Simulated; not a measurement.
`FC(F)(F)C(F)(F)Br` → `FC(F)(F)Br` + `F[C]F` at 600 K and 1 bar (difluorocarbene loss).

Calculated with an electronic-structure code (gas phase, PBE0-D4/def2-TZVP geometries, no zero-point term in ΔE). CCSD(T)/CBS is the MP2 limit (def2-TZVPP, def2-QZVPP) plus CCSD(T) − MP2 in def2-TZVPP, frozen cores. This one scheme is used for every species. For Br outer-core shells are correlated without core-valence functions, which leaves a few kJ/mol of doubt a bond. Scalar relativity is left out up to krypton.

```csv
species,CCSD(T)/CBS energy (Eh),H − E (kJ/mol),S (J/(mol·K))
`FC(F)(F)C(F)(F)Br`,-3148.36754,133.5,460.5
`FC(F)(F)Br`,-2910.73494,77.4,353.6
`F[C]F`,-237.54028,42.2,271.0
```

H − E and S are ideal-gas, rigid-rotor, harmonic terms from PBE0-D4/def2-TZVP. 1 Eh = 2625.50 kJ/mol, R = 8.31446 J/(mol·K).

Q: By hand: ΔE, ΔH, ΔS and ΔG.

A: ΔE = (-2910.73494) + (-237.54028) − (-3148.36754) = 0.09232 Eh = 242.4 kJ/mol. Δ(H − E) = 77.4 + 42.2 − 133.5 = -13.9, so ΔH = 228.5 kJ/mol. ΔS = 353.6 + 271.0 − 460.5 = 164.1 J/(mol·K). ΔG = 228.5 − 600 × (164.1)/1000 = 130.0 kJ/mol.

Q: By hand: the equilibrium constant, and the temperature at which ΔG would vanish if ΔH and ΔS stayed fixed.

A: log₁₀ K = −ΔG/(RT ln 10) = -11.3. ΔG = 0 at ΔH/ΔS = 1392 K.

The number of gas molecules changes by +1, which sets the sign of ΔS. A doubt of 5 kJ/mol in ΔE shifts log₁₀ K by 0.4 here. These are equilibria of isolated gas molecules and say nothing of rates. Largest T1 diagnostic: 0.017 (customary marks: 0.02 for closed shells, 0.045 for open ones).

Wall times of runs on species here (3 to 8 atoms): PBE0-D4/def2-TZVPP single point (3 runs), 0.77 to 7 s each on 2 to 4 threads; PBE0-D4/def2-TZVP vibrational analysis (3 runs), 4.8 to 76 s each on 2 to 4 threads, plus one NVIDIA H100 GPU for one of the runs. They ran on AMD EPYC 7R13 or Arm Neoverse V2. The hosts and some GPUs were shared, and the program was a development build.
